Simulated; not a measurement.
Program: an electronic-structure code. Geometries: PBE0-D4/def2-TZVP. ΔE: electronic, gas phase. CCSD(T)/CBS is the MP2 limit (def2-TZVPP, def2-QZVPP) plus CCSD(T) − MP2 in def2-TZVPP, frozen cores. Functionals use def2-TZVPP. B3LYP here is the variant with VWN-RPA as its local correlation; programs differ in this. No spin–orbit coupling; open shells (•) take unrestricted orbitals. For Se outer-core shells are correlated without core-valence functions, which leaves a few kJ/mol of doubt a bond. Scalar relativity is left out up to krypton. One conformer a species, not always the lowest.

Consider the homolysis of the Se–Si bond: `C[SiH](Cl)[SeH]` → `[SeH]`• + `C[SiH]Cl`•.

`C[SiH](Cl)[SeH]`:

Cartesian coordinates in Å:
```
C 0.975 0.097 -0.688
Si -0.647 -0.476 0.007
Cl -0.273 -2.064 1.268
Se -1.777 1.187 1.062
H 0.812 0.913 -1.396
H 1.629 0.454 0.110
H 1.476 -0.727 -1.201
H -1.588 -0.951 -1.033
H -0.608 1.566 1.869
```

`[SeH]`•:

```xyz
2

Se    0.425   -0.243    0.549
H    -0.425    0.243   -0.549
```

`C[SiH]Cl`•:

Cartesian coordinates in Å:
```
C -0.816 -0.250 -0.003
Si 1.050 -0.257 -0.018
Cl 1.755 1.090 1.378
H -1.197 -0.942 -0.759
H -1.189 0.753 -0.227
H -1.199 -0.554 0.972
H 1.595 0.161 -1.342
```

| level | ΔE (kJ/mol) |
| --- | --- |
| r2SCAN-D4 | 340.9 |
| B97M-V | 347.1 |
| CAM-B3LYP-D4 | 336.8 |
| B2PLYP | 336.8 |
| PBE | 337.7 |
| revPBE | 316.1 |
| B3LYP | 320.6 |
| SCS-MP2/def2-QZVPP | 363.4 |

Q: What does CCSD(T)/CBS give? (Estimate.)

A: the program gave: +364.4 kJ/mol. The listed levels differ from it by -23.5, -17.3, -27.6, -27.6, -26.7, -48.3, -43.8, -1.0 kJ/mol.

Largest T1 diagnostic among the species: 0.012.

Leaving LDA and LC-ωPBE aside and taking each functional with its dispersion term where it has one, the values, not all of them listed here, spread over 23.6 kJ/mol, from BLYP-D4 to ωB97X-V. LDA lies +60.0 kJ/mol from PBE without D4, its usual overbinding. The D4 term adds +15.7 kJ/mol with B3LYP and +8.5 kJ/mol with PBE0; it sums over pairs of atoms, weighted by their polarisabilities, and B3LYP, whose exchange is more repulsive, gets the larger term. From r2SCAN to r2SCAN0 (25 % exact exchange), in def2-TZVPP and without D4, ΔE moves by −3.5 kJ/mol: exact exchange takes away binding that semilocal exchange gives to molecules.

CCSD(T)/CBS has its own doubt, a few kJ/mol and more with outer-core shells, so smaller differences from it don't rank the levels.

Wall times of runs on species here (2 to 9 atoms): BLYP-D4/def2-TZVPP single point (3 runs), 0.6 to 3.4 s each; PBE0-D4/def2-TZVPP single point (3 runs), 0.45 to 4 s each; B3LYP-D4/def2-TZVPP single point (3 runs), 0.55 to 4.4 s each; wB97X-V/def2-TZVPP single point (3 runs), 1.4 to 8.5 s each; MP2/def2-QZVPP single point (2 runs), 12 to 14 s each; PBE0-D4/def2-TZVP vibrational analysis (3 runs), 4.7 to 85 s each. They ran on 2 to 4 threads of AMD EPYC 7R13 or Intel Xeon Platinum 8581C (where recorded). Some hosts were shared, so the times are rough. The program was a development build.
